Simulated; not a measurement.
Results of a calculation; reference values are marked as such.
Question: Isoelectronic series with 87 electrons, all held in the configuration [Rn] 5f1, which need not be the ground one along the series. Level of theory: Dirac Kohn-Sham, PBE, spin-unpolarised, spherical densities, finite nucleus; open shells are shared between the two j in proportion to 2j + 1; Fermi nuclear charge, rms radius of each element as measured or else 0.836 A^(1/3) + 0.57 fm (a radial shooting solver on a logarithmic mesh with Libxc functionals). Total energies (hartree) and orbital eigenvalues (hartree):

| ion | E (hartree) | 5f7/2 | 5f5/2 |
|---|---|---|---|
| Np6+ | -28853.1830 | -2.68848 | -2.73648 |
| Am8+ | -30481.6104 | -4.23434 | -4.30078 |
| Cm9+ | -31319.8937 | -5.08595 | -5.16242 |
| Bk10+ | -32173.3965 | -5.98753 | -6.07462 |
| Cf11+ | -33042.7161 | -6.93768 | -7.03601 |
| Es12+ | -33928.5175 | -7.93524 | -8.04548 |
| Fm13+ | -34830.7005 | -8.97931 | -9.10215 |
| Md14+ | -35750.1048 | -10.06907 | -10.20522 |
| No15+ | -36686.8426 | -11.20385 | -11.35407 |
| Lr16+ | -37640.7633 | -12.38311 | -12.54816 |
| Rf17+ | -38613.2537 | -13.60627 | -13.78697 |
| Db18+ | -39604.2537 | -14.87291 | -15.07008 |
| Sg19+ | -40614.2025 | -16.18261 | -16.39711 |
| Bh20+ | -41643.5647 | -17.53502 | -17.76774 |
| Hs21+ | -42693.1116 | -18.92979 | -19.18165 |
| Mt22+ | -43761.7687 | -20.36671 | -20.63865 |

Estimate the row of Pu7+.

Answer: E (hartree) -29659.4442; 5f7/2 -3.43440; 5f5/2 -3.49137.

Cost: 17 timed runs behind this took 0.26 to 0.27 s of wall time each (median 0.27 s), on one thread (processor not recorded).
